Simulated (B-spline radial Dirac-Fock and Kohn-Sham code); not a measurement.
Calculated with an atomic code on a B-spline grid, using Dirac-Fock (average of configuration) total-energy differences with a finite nucleus, the Breit interaction including its frequency dependence, and self-energy and vacuum-polarisation corrections. Free neutral atoms.

Task: Order these X-ray lines by photon energy, lowest first.
A. Gd Lℓ
B. Ce Lα2
C. Cm Mγ
D. Ce Lℓ
E. Sb Lα1
F. Lr Mζ2

Result: F (3205.6 eV), E (3605.5 eV), C (3976.0 eV), D (4282.9 eV), B (4821.1 eV), A (5356.6 eV).
